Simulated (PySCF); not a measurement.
Mean polarisability (bohr³) of eight silicon and germanium compounds: PBE beside B3LYP, computed with PySCF for isolated molecules in the bases named; differences from unrounded values. The eight are the first of their class met in an unordered collection, after screening for sound electronic states; none was chosen by its value. Each molecule has one DFT geometry for both levels.

| molecule | basis | B3LYP |
|---|---|---|
| CH7NSi3, SMILES [SiH3][Si@H]1N=C[SiH2]1 | def2-TZVP | 104.0 |
| C5H8Si, SMILES C#C[C@@H]1C[C@@H]1[SiH3] | def2-TZVP | 81.2 |
| C2H7NOSi2, SMILES CC1=N[SiH2]O[SiH2]1 | def2-TZVP | 81.3 |
| 1,3-azasiletidine (C2H7NSi), SMILES C1NC[SiH2]1 | def2-TZVP | 58.7 |
| C2H6F2Si, SMILES F[C@@H]([SiH2]F)C | def2-TZVP | 50.0 |
| GeH8N2Si, SMILES N[SiH2][GeH2][NH2] | def2-TZVP | 76.9 |
| Ge(H)2(F)(Et) (C2H7FGe), SMILES C[CH2][GeH2][F] | def2-TZVP | 54.6 |
| (silylamino)silyloxymethane (CH₉NOSi₂), SMILES CO[SiH2]N[SiH3] | def2-TZVP | 74.7 |

Task: Estimate the PBE values and say how PBE differs from B3LYP over the set. (Estimate from the structure and the level; the computed values follow.)

Result: 
```json
[
 {"molecule": "CH7NSi3, SMILES [SiH3][Si@H]1N=C[SiH2]1", "PBE": "107.8", "difference": "3.8"},
 {"molecule": "C5H8Si, SMILES C#C[C@@H]1C[C@@H]1[SiH3]", "PBE": "83.4", "difference": "2.2"},
 {"molecule": "C2H7NOSi2, SMILES CC1=N[SiH2]O[SiH2]1", "PBE": "85.0", "difference": "3.7"},
 {"molecule": "1,3-azasiletidine (C2H7NSi), SMILES C1NC[SiH2]1", "PBE": "60.4", "difference": "1.8"},
 {"molecule": "C2H6F2Si, SMILES F[C@@H]([SiH2]F)C", "PBE": "52.0", "difference": "2.0"},
 {"molecule": "GeH8N2Si, SMILES N[SiH2][GeH2][NH2]", "PBE": "79.4", "difference": "2.6"},
 {"molecule": "Ge(H)2(F)(Et) (C2H7FGe), SMILES C[CH2][GeH2][F]", "PBE": "56.2", "difference": "1.6"},
 {"molecule": "(silylamino)silyloxymethane (CH₉NOSi₂), SMILES CO[SiH2]N[SiH3]", "PBE": "77.9", "difference": "3.2"}
]
```
PBE lies below B3LYP in 0 and above it in 8 of the eight; the mean signed difference is 2.6 and the largest 3.8 bohr³.
